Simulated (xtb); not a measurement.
xtb input (GFN2-xTB):

```bash
xtb mol.xyz --gfn 2 --sp --chrg -1 --uhf 1
```
mol.xyz:
```
3

Ce     0.13363989    -0.03828835     0.14979796
O      0.72296942     0.37648830    -1.55943872
O     -1.69185865    -0.09889775     0.47340352
```

GFN2-xTB keeps the Ce 4f electron in the core, so CeO2⁻ has an even number of valence electrons here. Despite `--uhf 1`, the run has a closed valence shell with no singly occupied orbital.

End of the output:

```
         :::::::::::::::::::::::::::::::::::::::::::::::::::::
         ::                     SUMMARY                     ::
         :::::::::::::::::::::::::::::::::::::::::::::::::::::
         :: total energy              -9.286173133552 Eh    ::
         :: gradient norm              0.059458886668 Eh/a0 ::
         :: HOMO-LUMO gap              1.182446264974 eV    ::
         ::.................................................::
         :: SCC energy                -9.328072893728 Eh    ::
         :: -> isotropic ES            0.244832901506 Eh    ::
         :: -> anisotropic ES          0.028619363689 Eh    ::
         :: -> anisotropic XC         -0.023602599789 Eh    ::
         :: -> dispersion             -0.001293092158 Eh    ::
         :: repulsion energy           0.041899760175 Eh    ::
         :: add. restraining           0.000000000000 Eh    ::
         :: total charge              -0.999999999993 e     ::
         :::::::::::::::::::::::::::::::::::::::::::::::::::::

           -------------------------------------------------
          |                Property Printout                |
           -------------------------------------------------

    * Orbital Energies and Occupations

         #    Occupation            Energy/Eh            Energy/eV
      -------------------------------------------------------------
         1        2.0000           -0.4182165             -11.3803
         2        2.0000           -0.4137621             -11.2590
         3        2.0000           -0.1877605              -5.1092
         4        2.0000           -0.1859037              -5.0587
         5        2.0000           -0.1610065              -4.3812
         6        2.0000           -0.1602192              -4.3598
         7        2.0000           -0.1511399              -4.1127
         8        2.0000           -0.1469703              -3.9993 (HOMO)
         9                         -0.1035162              -2.8168 (LUMO)
        10                         -0.0929211              -2.5285
        11                         -0.0907806              -2.4703
        12                         -0.0830067              -2.2587
        13                         -0.0480006              -1.3062
        14                          0.0245893               0.6691
        15                          0.1422575               3.8710
        16                          0.2716078               7.3908
        17                          0.3850851              10.4787
      -------------------------------------------------------------
                  HL-Gap            0.0434541 Eh            1.1824 eV
Note: The following floating-point exceptions are signalling: IEEE_DENORMAL
normal termination of xtb
             Fermi-level           -0.1252374 Eh           -3.4079 eV

     #   Z          covCN         q      C6AA      α(0)
     1  58 Ce       1.356     0.277   510.345    49.003
     2   8 O        0.678    -0.638    27.184     6.985
     3   8 O        0.678    -0.638    27.184     6.985

 Mol. C6AA /au·bohr⁶  :       1051.817293
 Mol. C8AA /au·bohr⁸  :     158661.045949
 Mol. α(0) /au        :         62.972608

Wiberg/Mayer (AO) data.
largest (>0.10) Wiberg bond orders for each atom

 ---------------------------------------------------------------------------
     #   Z sym  total        # sym  WBO       # sym  WBO       # sym  WBO
 ---------------------------------------------------------------------------
     1  58 Ce   4.147 --     2 O    2.073     3 O    2.073
     2   8 O    2.212 --     1 Ce   2.073     3 O    0.139
     3   8 O    2.212 --     1 Ce   2.073     2 O    0.139
 ---------------------------------------------------------------------------

Topologies differ in total number of bonds
Writing topology from bond orders to xtbtopo.mol

molecular dipole:
                 x           y           z       tot (Debye)
 q only:        1.239      -0.355       1.389
   full:        2.115      -0.606       2.371       8.221
molecular quadrupole (traceless):
                xx          xy          yy          xz          yz          zz
 q only:       -4.511      -1.511       6.522       6.624       2.159      -2.011
  q+dip:       -4.126      -1.617       5.718       7.003       1.834      -1.592
   full:       -6.527      -2.181       9.440       9.567       3.126      -2.914

           -------------------------------------------------
          | TOTAL ENERGY               -9.286173133552 Eh   |
          | GRADIENT NORM               0.059458886668 Eh/α |
          | HOMO-LUMO GAP               1.182446264974 eV   |
           -------------------------------------------------

------------------------------------------------------------------------
------------------------------------------------------------------------
 total:
 SCF:
```
